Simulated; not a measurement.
The numbers below are computed, except where a source is named.
All-electron atom: Rn4+ in [Hg] 6p2. Code: a radial shooting solver on a logarithmic mesh with Libxc functionals. Model: Dirac Kohn-Sham, Slater X-alpha with alpha = 1.048, spin-unpolarised, spherical densities, point nucleus; open shells fill j = l - 1/2 first.

Normalised radial functions P(r) = r R(r) (large component), r in bohr:

r,5p1/2,5p3/2,6s1/2
0.002966,0.0517,0.0162,0.0971
0.003987,0.0717,0.0271,0.1084
0.005361,0.0999,0.0447,0.1149
0.007208,0.1387,0.0721,0.1124
0.009613,0.1884,0.1117,0.0957
0.01292,0.2510,0.1682,0.0585
0.01738,0.3176,0.2389,-0.0017
0.02336,0.3686,0.3118,-0.0786
0.03141,0.3670,0.3571,-0.1497
0.04223,0.2639,0.3244,-0.1742
0.05678,0.0280,0.1611,-0.1075
0.07633,-0.2934,-0.1328,0.0539
0.1026,-0.5176,-0.4280,0.2183
0.1369,-0.3982,-0.4698,0.2189
0.184,0.1365,-0.0810,-0.0264
0.2474,0.6900,0.5181,-0.3135
0.3327,0.6083,0.6936,-0.2552
0.4473,-0.2395,0.0745,0.1958
0.6013,-1.1317,-0.8626,0.5158
0.8085,-1.3050,-1.2800,0.2126
1.087,-0.8272,-0.9667,-0.4909
1.461,-0.3078,-0.4303,-0.9214
1.949,-0.0672,-0.1152,-0.7912
2.621,-0.0069,-0.0154,-0.3834
3.523,-0.0003,-0.0009,-0.0996
4.737,0.0000,0.0000,-0.0121
6.369,0.0000,0.0000,-0.0006

5p1/2: eigenvalue -208.99 eV, 3 radial nodes at r = 0.0584, 0.173, 0.417 bohr, <r> = 0.797 bohr, 90 % of the charge inside 1.14 bohr. 5p3/2: eigenvalue -174.62 eV, 3 radial nodes at r = 0.0675, 0.192, 0.458 bohr, <r> = 0.878 bohr, 90 % of the charge inside 1.26 bohr. 6s1/2: eigenvalue -67.277 eV, 5 radial nodes at r = 0.0173, 0.0700, 0.180, 0.399, 0.889 bohr, <r> = 1.68 bohr, 90 % of the charge inside 2.38 bohr.

Time and hardware: the run behind this needed 0.24 s (wall time) on one thread (processor not recorded).
